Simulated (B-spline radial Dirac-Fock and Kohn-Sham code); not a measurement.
**Binding energies of Am⁹⁺**

System: the Am⁹⁺ ion, configuration [Xe] 4f14 5d10 5f3 6s2 6p3; nuclear rms radius 5.9048 fm (A = 243).

Input of the calculation (task.json; shells as n, l, electrons):

```json
{"items": [{
  "Z": 95,
  "q": 9,
  "cfg": [[1, 0, 2], [2, 0, 2], [2, 1, 6], [3, 0, 2], [3, 1, 6], [3, 2, 10], [4, 0, 2], [4, 1, 6], [4, 2, 10], [4, 3, 14], [5, 0, 2], [5, 1, 6], [5, 2, 10], [5, 3, 3], [6, 0, 2], [6, 1, 3]],
  "A": 243,
  "rrms": 5.9048,
  "do": ["binding"]
}]}
```

Command: `python xray_run.py task.json out`

Method: Dirac-Fock ΔSCF + Breit + QED. Computed with a radial B-spline solver. No correlation. Energies are counted from the vacuum level. Not every subshell is listed.

All terms are in eV, carry their sign (relaxation lowers the binding energy) and add up to the binding energy; ⟨r⟩ is the mean radius of the orbital in the initial state.

```
  subshell  −ε (Koopmans)  relaxation    Breit  self-energy  vacuum polarisation  binding energy  ⟨r⟩ (bohr)
    K (1s)       126045.2     -103.64  -537.07      -389.35               101.89        125117.0       0.013
   L1 (2s)        24137.7      -60.46   -67.76       -65.06                16.50         23960.9       0.054
L2 (2p1/2)        23281.3      -66.63  -112.22        -6.73                 2.17         23097.9       0.043
L3 (2p3/2)        18782.2      -59.79   -58.37        -6.01                -0.48         18657.6       0.054
   M1 (3s)         6346.3      -32.72   -13.57       -15.28                 3.88          6288.6       0.140
M2 (3p1/2)         5956.4      -34.49   -22.88        -1.97                 0.56          5897.7       0.131
M3 (3p3/2)         4900.8      -30.72   -11.08        -1.60                -0.15          4857.3       0.150
M4 (3d3/2)         4291.2      -34.55    -9.93         0.96                -0.17          4247.5       0.130
M5 (3d5/2)         4082.5      -33.35    -6.56         0.44                -0.16          4042.9       0.135
   N1 (4s)         1795.1      -13.63    -3.16        -4.10                 1.05          1775.2       0.304
N2 (4p1/2)         1616.2      -13.97    -5.46        -0.44                 0.14          1596.5       0.302
N3 (4p3/2)         1332.9      -11.96    -2.25        -0.35                -0.06          1318.3       0.337
N4 (4d3/2)         1048.8      -12.30    -1.69         0.30                -0.06          1035.1       0.333
N5 (4d5/2)          996.9      -11.75    -0.87         0.17                -0.05           984.4       0.344
N6 (4f5/2)          622.2      -12.71    -0.06         0.27                -0.04           609.6       0.330
N7 (4f7/2)          608.4      -12.42     0.31         0.22                -0.04           596.5       0.336
   O1 (5s)          522.5       -4.13    -0.72        -1.03                 0.27           516.8       0.628
O3 (5p3/2)          378.3       -3.19    -0.43        -0.05                -0.02           374.6       0.724
O4 (5d3/2)          265.5       -2.71    -0.23         0.09                -0.02           262.7       0.793
O5 (5d5/2)          254.6       -2.50    -0.06         0.06                -0.02           252.1       0.818
 O6,7 (5f)          135.4       -1.37     0.11         0.05                -0.01           134.2       1.050
   P1 (6s)          178.2       -0.61    -0.18        -0.26                 0.07           177.2       1.284
 P2,3 (6p)          142.7       -0.41    -0.16        -0.01                 0.00           142.1       1.513
```

For the deepest level, K (1s), the Breit terms make up -0.429 % of the binding energy, QED -0.230 % and orbital relaxation -0.083 %.

Spin-orbit splittings: 2p 4440.4 eV, 3p 1040.4 eV, 3d 204.6 eV, 4p 278.2 eV, 4d 50.64 eV, 4f 13.10 eV, 5d 10.54 eV.

Going to the tabulated ground configuration of the next ion removes an electron from P2,3 (6p), computed at 142.1 eV. NIST lists 141 ± 7 eV as the ionisation energy of this species (theoretical), -1.15 eV from the computed value, within the stated uncertainty.
